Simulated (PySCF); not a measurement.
Isomers of C5H4F4O2, mass 172.015 u with the commonest isotopes. Computed with PBE0/pcSseg-1 in PySCF (dipole) on a GFN2-xTB geometry, gas phase. One conformer each, none proved a minimum here; rigid rotors.

Question: Order these by dipole moment, smallest first.
A. `[F:1][C@@H:2]1[CH:3]=[C:4]([O:5][C:6]([F:7])([F:8])[F:9])[O:10][CH2:11]1` with C3–C4–O5–C6 175°
B. `[F:1][C:2]([F:3])([F:4])[O:5][C@@:6]1([F:7])[CH:8]=[CH:9][CH2:10][O:11]1` with C2–O5–C6–F7 82°
C. `[F:1]/[CH:2]=[CH:3]/[O:4]/[CH:5]=[C:6](\[F:7])[O:8][CH:9]([F:10])[F:11]` with C2–C3–O4–C5 178°, C3–O4–C5–C6 178°, C5–C6–O8–C9 -128°, C6–O8–C9–F10 -166°

Answer: C (0.40 D), A (2.33 D), B (4.81 D).

Question: Order these by rotational constant B, smallest first.
A. `[F:1][C@@H:2]1[CH:3]=[C:4]([O:5][C:6]([F:7])([F:8])[F:9])[O:10][CH2:11]1` with C3–C4–O5–C6 175°
B. `[F:1][C:2]([F:3])([F:4])[O:5][C@@:6]1([F:7])[CH:8]=[CH:9][CH2:10][O:11]1` with C2–O5–C6–F7 82°
C. `[F:1]/[CH:2]=[CH:3]/[O:4]/[CH:5]=[C:6](\[F:7])[O:8][CH:9]([F:10])[F:11]` with C2–C3–O4–C5 178°, C3–O4–C5–C6 178°, C5–C6–O8–C9 -128°, C6–O8–C9–F10 -166°

Answer: C (333.3 MHz), A (598.2 MHz), B (838.2 MHz).

Question: Order these by rotational constant A, smallest first.
A. `[F:1]/[CH:2]=[CH:3]/[O:4]/[CH:5]=[C:6](\[F:7])[O:8][CH:9]([F:10])[F:11]` with C2–C3–O4–C5 178°, C3–O4–C5–C6 178°, C5–C6–O8–C9 -128°, C6–O8–C9–F10 -166°
B. `[F:1][C:2]([F:3])([F:4])[O:5][C@@:6]1([F:7])[CH:8]=[CH:9][CH2:10][O:11]1` with C2–O5–C6–F7 82°
C. `[F:1][C@@H:2]1[CH:3]=[C:4]([O:5][C:6]([F:7])([F:8])[F:9])[O:10][CH2:11]1` with C3–C4–O5–C6 175°

Answer: B (2215 MHz), C (3004 MHz), A (3655 MHz).

```tsv
SMILES	point group	Ia (u·Å²)	Ib (u·Å²)	Ic (u·Å²)	κ	μa (D)	μb (D)	μc (D)
F/C=C/O/C=C(\F)OC(F)F	C1	138.28	1516.42	1573.17	-0.99	0.27	0.25	0.13
FC(F)(F)O[C@@]1(F)C=CCO1	C1	228.18	602.91	647.63	-0.92	4.46	1.35	1.18
F[C@@H]1C=C(OC(F)(F)F)OC1	C1	168.25	844.90	890.79	-0.97	1.61	0.67	1.55
```

Time and hardware: 3 timed runs behind this (PBE0/pcSseg-1 NMR shielding; inputs of 15 atoms) needed 33 to 53 s of wall time each, on one thread of Arm Neoverse V1 (where recorded). Some hosts were shared, so the times are rough.
